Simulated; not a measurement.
Species: the curium ion Cm24+. Configuration: [Xe] 4f14 5d4. Calculated with a radial shooting solver on a logarithmic mesh with Libxc functionals: Dirac Kohn-Sham, LB94 model potential, spin-unpolarised, spherical densities, finite nucleus; open shells fill j = l - 1/2 first; Fermi nuclear charge, rms radius 5.8153 fm.

X-ray form factor f0, the Fourier transform of the density (f0(0) = 72):

| sin(theta)/lambda (1/angstrom) | f0 (electrons) |
|---|---|
| 0.05 | 71.815 |
| 0.1 | 71.264 |
| 0.15 | 70.366 |
| 0.2 | 69.146 |
| 0.25 | 67.640 |
| 0.3 | 65.890 |
| 0.4 | 61.843 |
| 0.5 | 57.381 |
| 0.6 | 52.840 |
| 0.8 | 44.449 |
| 1 | 37.603 |
| 1.25 | 31.028 |
| 1.5 | 25.968 |
| 2 | 18.960 |

Timing: the calculation behind this took 0.2 s of wall time on one thread (processor not recorded).
